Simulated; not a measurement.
I III, 51 electrons, occupied as [Kr] 4d10 5s2 5p2.5 4f0.5 (fractional occupations, a model configuration).

All-electron calculation, non-relativistic Kohn-Sham, exchange-only LDA, spin-polarised, spherical densities, point nucleus; open shells are filled with parallel spins first (spin-orbit coupling, left out, can overturn this in heavy ions); relativity is left out, which matters for an element this heavy. Program: a radial shooting solver on a logarithmic mesh with Libxc functionals.

Energy parts (eV):
part                   energy
total             -187985.836
kinetic            187985.836
electron-nucleus  -445584.211
Hartree             74100.500
exchange            -4487.960

Orbitals (lengths in bohr, moments of r in powers of bohr):
orbital	occ.	eigenvalue (eV)	<r^4>	<r^2>
1s up	1	-31633.15	3.068e-06	0.001102
1s down	1	-31633.04	3.068e-06	0.001102
2s up	1	-4783.634	0.0005443	0.01792
2s down	1	-4783.584	0.0005443	0.01792
2p up	3	-4498.731	0.0003537	0.01345
2p down	3	-4498.651	0.0003537	0.01345
3s up	1	-978.8413	0.02290	0.1231
3s down	1	-978.7345	0.02289	0.1231
3p up	3	-858.7775	0.02189	0.1176
3p down	3	-858.6635	0.02189	0.1176
3d up	5	-634.8012	0.01774	0.09878
3d down	5	-634.6988	0.01773	0.09877
4s up	1	-186.3799	0.6641	0.6711
4s down	1	-186.1042	0.6601	0.6698
4p up	3	-144.4010	0.8347	0.7397
4p down	3	-144.0874	0.8256	0.7370
4d up	5	-72.7681	1.649	0.9825
4d down	5	-72.2710	1.583	0.9677
5s up	1	-35.4833	26.33	4.232
5s down	1	-32.7310	25.79	4.168
5p up	2.5	-25.5545	46.17	5.535
5p down	0	-22.6340	47.31	5.551
5d up	0	-12.2093	214.8	11.61
6s up	0	-11.2805	682.3	21.99
5d down	0	-9.5782	289.1	13.19
6s down	0	-9.4325	834.8	24.13
4f up	0.5	-6.2550	692.2	18.24
4f down	0	-4.2916	2247	32.79

The highest occupied level is 4f up at -6.255 eV. The configuration is held as typed, so some empty levels lie below it. The electron density at the nucleus is 1.049e+05 e/bohr^3. Virial ratio -V/T = 2.00000. The density falls to 0.001 e/bohr^3 at r = 4.10 bohr. The spin density at the nucleus is -1.651 e/bohr^3 (1s -0.144, 2s 0.025, 3s -0.030, 4s -0.161, 5s -1.340). Spin moment in Bohr magnetons: 3.

Timing: the calculation behind this needed 0.23 s of wall time on one thread (processor not recorded).
